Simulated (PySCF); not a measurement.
Predicted microwave data (PBE0-D3(BJ)/def2-SVP geometry optimisation, gas phase in PySCF) for one isomer of C5H9BO2:

| Quantity | Value |
| --- | --- |
| Rotational constants | A = 5371, B = 1385, C = 1178 MHz |
| Dipole components | \|μa\| = 2.11 D, \|μb\| = 1.43 D, \|μc\| = 0.35 D |
| Inertial defect | -29.99 u·Å² |
| κ | -0.90 |

**Question.** Which structure is it? (One computed conformer of each.)
A. `[BH:1]1[O:2][CH2:3][C@@H:4]([CH:5]2[CH2:6][CH2:7]2)[O:8]1` with C3–C4–C5–C6 -91°
B. `[CH3:1][B:2]([CH3:3])[C@H:4]1[CH2:5][O:6][C:7]1=[O:8]` with C1–B2–C4–C5 -160°
C. `[CH2:1]=[C:2]=[CH:3][B:4]([O:5][CH3:6])[O:7][CH3:8]` with C2–C3–B4–O5 -179°, C3–B4–O5–C6 0°, C3–B4–O7–C8 -179°
D. `[OH:1][B:2]([OH:3])[C@@H:4]1[CH2:5][C@@H:6]2[CH2:7][C@H:8]12` with H–O1–B2–O3 0°, O1–B2–O3–H 179°, O1–B2–C4–C5 3°
E. `[CH2:1]=[CH:2][C@H:3]1[CH2:4][CH2:5][O:6][BH:7][O:8]1` with C1–C2–C3–C4 112°, C2–C3–C4–C5 70°, C3–C4–C5–O6 51°, C4–C5–O6–B7 -24°, C5–O6–B7–O8 -2°

**Answer.** A. It is B1OC[C@@H](C2CC2)O1, a near-prolate asymmetric top, point group C1. The candidates at the same level (rigid rotor, commonest isotopes):

```json
{"SMILES": "C=C[C@H]1CCOBO1", "A (MHz)": "3926", "B (MHz)": "1597", "C (MHz)": "1372", "μa (D)": "1.69", "μb (D)": "2.59", "μc (D)": "0.55", "Δ (u·Å²)": "-76.76", "point group": "C1", "rotor": "asymmetric top"}
{"SMILES": "CB(C)[C@H]1COC1=O", "A (MHz)": "2988", "B (MHz)": "1665", "C (MHz)": "1175", "μa (D)": "2.84", "μb (D)": "2.60", "μc (D)": "1.53", "Δ (u·Å²)": "-42.50", "point group": "C1", "rotor": "asymmetric top"}
{"SMILES": "OB(O)[C@@H]1C[C@@H]2C[C@@H]21", "A (MHz)": "3778", "B (MHz)": "1520", "C (MHz)": "1426", "μa (D)": "0.30", "μb (D)": "1.38", "μc (D)": "0.63", "Δ (u·Å²)": "-111.87", "point group": "C1", "rotor": "near-prolate asymmetric top"}
{"SMILES": "C=C=CB(OC)OC", "A (MHz)": "2652", "B (MHz)": "1390", "C (MHz)": "928.6", "μa (D)": "0.87", "μb (D)": "0.92", "μc (D)": "0.04", "Δ (u·Å²)": "-9.99", "point group": "–", "rotor": "asymmetric top"}
{"SMILES": "B1OC[C@@H](C2CC2)O1", "A (MHz)": "5371", "B (MHz)": "1385", "C (MHz)": "1178", "μa (D)": "2.11", "μb (D)": "1.43", "μc (D)": "0.35", "Δ (u·Å²)": "-29.99", "point group": "C1", "rotor": "near-prolate asymmetric top"}
```

`CB(C)[C@H]1COC1=O` has A 44 % too low; `C=C[C@H]1CCOBO1` has A 27 % too low; `OB(O)[C@@H]1C[C@@H]2C[C@@H]21` has A 30 % too low; `C=C=CB(OC)OC` has A 51 % too low. No structure here is proved a minimum.

Run times: 5 timed runs behind this (PBE0-D3(BJ)/def2-SVP geometry optimisation; inputs of 17 atoms) took 1.7 to 3.3 min of wall time each (median 2.4 min), on one thread of various Arm Neoverse processors (where recorded). Some hosts were shared with other jobs.
